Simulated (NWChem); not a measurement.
|  | SMILES | formula | geometry optimised at |
|---|---|---|---|
| A | C[Te]Br | CH3BrTe | PBE0/def2-SVP |
| B | [Cd]([I])[F] | CdIF | PBE0/def2-SVP |
| C | [Cl][In]([Cl])[GeH3] | InGeH3Cl2 | PBE-D3(BJ)/def2-SVP |
| D | [Cl][GeH]([Cl])[Br] | GeHBrCl2 | PBE-D3(BJ)/def2-SVP |

### Question
Rank by dipole moment, lowest first, as NWChem gives it at M06-L/def2-SVP; def2 core potentials past Kr.

### Answer
B (1.11 D), D (1.60 D), A (2.35 D), C (4.19 D)
